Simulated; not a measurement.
Computed with an electronic-structure code on PBE0-D4/def2-TZVP structures; ΔE is electronic, products minus reactants. CBS: MP2 limit from def2 TZ/QZ plus the TZ coupled-cluster correction, frozen cores. Functionals use def2-TZVPP. Elements past krypton have def2 core potentials. For Te outer-core shells are correlated without core-valence functions, which leaves a few kJ/mol of doubt a bond. One conformer a species, not always the lowest.

Consider the formal exchange of groups at a Te–C bond: `C#CC[TeH]` + `CO[Si](C)(O)F` → `C[Si](O)(F)[TeH]` + `C#CCOC`.

```tsv
level	ΔE (kcal/mol)
ωB97X-V	24.0
CCSD/CBS(def2)	26.4
```

(1) What does CCSD(T)/CBS give? (An estimate is asked.)

Largest T1 diagnostic among the species: 0.011.

Results:

(1) The calculation gave: +26.1 kcal/mol. The listed levels differ from it by -2.1, 0.3 kcal/mol.

From PBE to PBE0 (25 % exact exchange), in def2-TZVPP and without D4, ΔE moves by +1.2 kcal/mol.

CCSD(T)/CBS has its own doubt, a few kJ/mol and more with outer-core shells, so smaller differences from it don't rank the levels.

Wall-clock times of runs on species here: PBE0-D4/def2-TZVP vibrational analysis (2 runs), 1.9 min each. They ran on 2 to 4 threads of Arm Neoverse V1 or Arm Neoverse V2. Shared hosts; development build.
